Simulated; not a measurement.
Np LI, 43 electrons, occupied as [Kr] 4d7 (the NIST ground configuration).

All-electron calculation, non-relativistic Kohn-Sham, PBE, spin-polarised, spherical densities, point nucleus; open shells are filled with parallel spins first (spin-orbit coupling, left out, can overturn this in heavy ions); relativity is left out, which matters for an element this heavy. Program: a radial shooting solver on a logarithmic mesh with Libxc functionals.

Energy parts (hartree):
| part | energy |
|---|---|
| total | -24584.3969 |
| kinetic | 24581.8567 |
| electron-nucleus | -54057.9930 |
| Hartree | 5232.2304 |
| exchange-correlation | -340.4911 |

Orbitals (lengths in bohr, moments of r in powers of bohr; r(max) is where P^2 peaks):
1s up: occ. 1; eigenvalue (hartree) -3866.061; r(max) 0.01080
1s down: occ. 1; eigenvalue (hartree) -3866.057; r(max) 0.01080
2s up: occ. 1; eigenvalue (hartree) -746.7877; r(max) 0.05839
2s down: occ. 1; eigenvalue (hartree) -746.6030; r(max) 0.05839
2p up: occ. 3; eigenvalue (hartree) -725.7091; r(max) 0.04519
2p down: occ. 3; eigenvalue (hartree) -725.5663; r(max) 0.04518
3s up: occ. 1; eigenvalue (hartree) -253.5953; r(max) 0.1568
3s down: occ. 1; eigenvalue (hartree) -253.4966; r(max) 0.1568
3p up: occ. 3; eigenvalue (hartree) -243.6091; r(max) 0.1468
3p down: occ. 3; eigenvalue (hartree) -243.5141; r(max) 0.1468
3d up: occ. 5; eigenvalue (hartree) -225.2005; r(max) 0.1143
3d down: occ. 5; eigenvalue (hartree) -225.0639; r(max) 0.1144
4s up: occ. 1; eigenvalue (hartree) -118.5299; r(max) 0.3251
4s down: occ. 1; eigenvalue (hartree) -118.1925; r(max) 0.3252
4p up: occ. 3; eigenvalue (hartree) -113.9244; r(max) 0.3197
4p down: occ. 3; eigenvalue (hartree) -113.5812; r(max) 0.3198
4d up: occ. 5; eigenvalue (hartree) -105.6620; r(max) 0.3026
4d down: occ. 2; eigenvalue (hartree) -105.3050; r(max) 0.3026

The highest occupied level is 4d down at -2865.5 eV. Summed over all electrons, <r^2> = 2.225 bohr^2, which gives a Langevin (diamagnetic) susceptibility term of -1.76 x 10^-6 cm^3/mol. Spin moment in Bohr magnetons: 3. Virial ratio -V/T = 2.00010. The spin density at the nucleus is -4.819 e/bohr^3 (1s -1.030, 2s -4.794, 3s -6.599, 4s 7.604). The electron density at the nucleus is 5.811e+05 e/bohr^3.

Time and hardware: the run behind this took 4.4 s (wall time) on one thread (processor not recorded).
